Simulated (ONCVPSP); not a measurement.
# Pseudopotential generation for curium (Cm): ONCV, LDA (Perdew-Zunger), scalar-relativistic.

```
Element                 : curium (Cm)
Generator               : ONCVPSP 4.0.1
Type                    : optimised norm-conserving Vanderbilt (ONCV)
Functional              : LDA (Perdew-Zunger)
Relativity              : scalar-relativistic
Frozen core             : [Xe] 4f14 5d10
Valence charge          : 18
Reference configuration : 5f7 6s2 6p6 6d1 7s2
Partial waves           : 6s+7s: rc 2.00 bohr, ncon 3, nbas 7, qcut 5.2 1/bohr, 2 projectors; 6p: rc 2.70 bohr, ncon 4, nbas 8, qcut 6.1 1/bohr, 2 projectors, debl 1.5 Ha; 6d: rc 3.45 bohr, ncon 3, nbas 8, qcut 4.2 1/bohr, 2 projectors, debl 1.5 Ha; 5f: rc 1.65 bohr, ncon 4, nbas 9, qcut 12.1 1/bohr, 2 projectors, debl 2.9 Ha
Local potential         : polynomial inside 1.45 bohr (lpopt 2, dvloc0 4 Ha)
Core correction         : Teter function, fcfact 5.75, rcfact 1.55
```

Problem. Estimate the cutoffs (Ha) at which the residual kinetic energy of the hardest occupied pseudo-wave falls to 1 and 0.1 mHa per electron.

Solution. 50 Ha and 57 Ha.

Problem. What does a ghost test show?

Solution. No bound ghost flagged; GHOST(+) flagged for s at 220.2 eV.

Problem. Which valence shell sets the plane-wave cutoff?

Solution. 5f: 50 Ha for 1 mHa per electron, against 11 Ha for 6s.

Its largest configuration-test error is -15 meV (5f7 6s2 6p6 6d1 7s0). 1 of 4 tests not solved or not reliable.

Cost: the ONCVPSP run behind this needed 8 s of wall time on one thread (processor not recorded).
